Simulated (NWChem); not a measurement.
Species: GaH4OCl; SMILES of its parts O.[Cl][GaH2]

```xyz
7

Ga     0.5319    -0.5054     0.0051
H      0.8906    -1.0379    -1.4246
H      1.0556    -0.9929     1.3905
Cl    -0.1361     1.6141     0.0014
O     -1.5449    -1.0284     0.0645
H     -1.8930    -0.1188     0.1062
H     -1.8675    -1.3957    -0.7694
```
Atoms are numbered in this order, from 1.

Results from NWChem. Pople sets run with spherical d functions. All runs use the structure optimised with PBE0/def2-SVP. Total energies compare along this basis series because the functional is fixed.

```csv
level,basis functions,energy (Ha),highest occupied level (eV),orbital gap (eV),dipole (D)
TPSS/3-21G,52,-2450.6314,-6.71,5.91,4.40
TPSS/6-31G*,72,-2462.4503,-6.73,5.73,3.88
TPSS/6-311G**,112,-2462.7628,[?],[?],3.90
```

Question: What belongs in the gaps?

Answer: 
- TPSS/6-311G**, highest occupied level (eV): -6.87
- TPSS/6-311G**, orbital gap (eV): 5.65
